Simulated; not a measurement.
Calculated with an electronic-structure code (gas phase, PBE0-D4/def2-TZVP geometries, no zero-point term in ΔE). CCSD(T)/CBS is the MP2 limit (def2-TZVPP, def2-QZVPP) plus CCSD(T) − MP2 in def2-TZVPP, frozen cores. DFT in def2-TZVPP. B3LYP here is the variant with VWN-RPA as its local correlation; programs differ in this. def2 core potentials past Kr. For Ge, I outer-core shells are correlated without core-valence functions, which leaves a few kJ/mol of doubt a bond. Scalar relativity is left out up to krypton. One conformer a species, not always the lowest.

Reaction (substitution at a C–Ge bond): `C=[C](C)[GeH2][F]` + HI → `C=C(C)I` + `[F][GeH3]`

```json
{"level": "r2SCAN-D4", "ΔE (kJ/mol)": "29.8", "difference from CCSD(T)/CBS": "-0.6"}
{"level": "PBE0-D4", "ΔE (kJ/mol)": "31.1", "difference from CCSD(T)/CBS": "0.7"}
{"level": "B3LYP-D4", "ΔE (kJ/mol)": "29.6", "difference from CCSD(T)/CBS": "-0.8"}
{"level": "ωB97M-V", "ΔE (kJ/mol)": "33.8", "difference from CCSD(T)/CBS": "3.4"}
{"level": "PBE", "ΔE (kJ/mol)": "26.2", "difference from CCSD(T)/CBS": "-4.2"}
{"level": "r2SCAN", "ΔE (kJ/mol)": "29.3", "difference from CCSD(T)/CBS": "-1.1"}
{"level": "PBE0", "ΔE (kJ/mol)": "30.5", "difference from CCSD(T)/CBS": "0.1"}
{"level": "HF/def2-TZVPP", "ΔE (kJ/mol)": "37.2", "difference from CCSD(T)/CBS": "6.8"}
{"level": "MP2/def2-TZVPP", "ΔE (kJ/mol)": "27.3", "difference from CCSD(T)/CBS": "-3.1"}
{"level": "CCSD/def2-TZVPP", "ΔE (kJ/mol)": "36.5", "difference from CCSD(T)/CBS": "6.1"}
{"level": "CCSD(T)/def2-TZVPP", "ΔE (kJ/mol)": "34.0", "difference from CCSD(T)/CBS": "3.6"}
{"level": "HF/def2-QZVPP", "ΔE (kJ/mol)": "35.0", "difference from CCSD(T)/CBS": "4.6"}
{"level": "SCS-MP2/def2-QZVPP", "ΔE (kJ/mol)": "25.0", "difference from CCSD(T)/CBS": "-5.4"}
{"level": "HF/CBS(def2)", "ΔE (kJ/mol)": "34.7", "difference from CCSD(T)/CBS": "4.3"}
{"level": "MP2/CBS(def2)", "ΔE (kJ/mol)": "23.7", "difference from CCSD(T)/CBS": "-6.7"}
{"level": "CCSD/CBS(def2)", "ΔE (kJ/mol)": "32.9", "difference from CCSD(T)/CBS": "2.5"}
{"level": "CCSD(T)/CBS", "ΔE (kJ/mol)": "30.4", "difference from CCSD(T)/CBS": "0"}
```

Largest T1 diagnostic among the species: 0.012.

In def2-TZVPP, CCSD(T) changes the Hartree–Fock value by −3.2 kJ/mol (the triples alone add −2.5 kJ/mol) and MP2 changes it by −9.8 kJ/mol. From PBE to PBE0 (25 % exact exchange), in def2-TZVPP and without D4, ΔE moves by +4.3 kJ/mol.

CCSD(T)/CBS has its own doubt, a few kJ/mol and more with outer-core shells, so smaller differences from it don't rank the levels.

Wall-clock times of runs on species here (2 to 12 atoms): PBE0-D4/def2-TZVPP single point (4 runs), 0.35 to 3.7 s each; B3LYP-D4/def2-TZVPP single point (4 runs), 0.4 to 6 s each; r2SCAN-D4/def2-TZVPP single point (4 runs), 0.8 to 6 s each; wB97M-V/def2-TZVPP single point (4 runs), 1.2 to 14 s each; MP2/def2-QZVPP single point (3 runs), 8.5 to 32 s each; CCSD(T)/def2-TZVPP single point (4 runs), 0.8 s to 5.8 min each. They ran on 2 to 4 threads of Arm Neoverse V1 (where recorded). Some hosts were shared, and the program was a development build.
